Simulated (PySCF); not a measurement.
**Heavy-atom effects in Ag(CO)(CN), C2AgNO**

Cartesian coordinates in Å; atom numbers follow the order of the lines, from 1:
```xyz
5

Ag    0.009   -0.007   -0.008
C     0.086    0.038    2.021
O     0.130    0.056    3.145
C    -0.061   -0.072   -2.029
N    -0.089   -0.125   -3.191
```

Method: GIAO shieldings at PBE0/pcJ-1 (dyall-v2z on Ag), isolated molecule, finite nuclei, structure from PBE0-D3(BJ)/def2-SVP; PySCF 2.14 with density-fitted X2C routines.

Isotropic shieldings, non-relativistic:
```json
{"atoms": "Ag1", "σ (ppm)": "3271"}
{"atoms": "O3", "σ (ppm)": "-67.4"}
{"atoms": "N5", "σ (ppm)": "-99.3"}
{"atoms": "C2", "σ (ppm)": "4.8"}
{"atoms": "C4", "σ (ppm)": "48.8"}
```

Task: How do these values change with scalar relativity and with spin–orbit coupling?

Result: 
```tsv
atoms	place against the nearest atom past Zn	scalar change	spin change	σ, full (ppm)
Ag1	itself	+16	+702	3989
O3	2 bonds away	+5.7	+2.9	-58.8
N5	2 bonds away	+4.2	+1.8	-93.3
C2	bonded	+0.9	-4.2	1.4
C4	bonded	+1.5	-3.0	47.3
```

Scalar change: spin-free X2C less non-relativistic. Spin change: spin–orbit X2C less spin-free X2C; at a heavy nucleus it also holds the spin-dependent field terms, which shield all compounds of the element alike (a few ppm at F already). Among H and C the largest spin change is at C2 (bonded): deshielded by 4.2 ppm, so its chemical shift rises against a spin-free estimate.

Task: How much does spin–orbit coupling lower the total energy, and what happens to the HOMO–LUMO gap?

Result: With screened-nuclear spin–orbit coupling the energy falls by 15.0 eV, nearly all of it in the cores of the heavy atoms; the gap goes from 5.37 to 5.33 eV.

Run times: 3 timed runs behind this (PBE0/pcJ-1 Ag:dyall-v2z NMR shielding; inputs of 5 atoms) took 40 s to 2.8 min of wall time each, on one thread of Intel Xeon Platinum 8259CL. The hosts were shared with other jobs.
